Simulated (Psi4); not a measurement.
Sb₂, charge -1, doublet, at a GFN2-xTB geometry (a state made from the parent by changing its charge; the spin is typed, not shown lowest) (core potentials on Sb) (a gas-phase anion, which may not be bound at this level).

Here is a job for Psi4.
```
memory 2 GB

molecule {
-1 2
  Sb   -0.00000000   -0.00000000   -1.26045579
  Sb    0.00000000    0.00000000    1.26045579
}

set basis def2-qzvpp
set reference uks

energy('pbe0')
print_variables()
```

Question: What does this run give for the total energy, number of basis functions, <S^2>?

Answer: 
```
Quantity                         Result
-------------------------  ------------
total energy               -480.5923 Eh
number of basis functions           164
<S^2>                             0.756
```

A gas-phase anion may not be bound at this level; its values then depend on the basis.

These values belong to the state on which the SCF converged, which isn't shown to be the lowest.

Question: Roughly what does it cost on one core?

Answer: roughly 17 core-seconds.
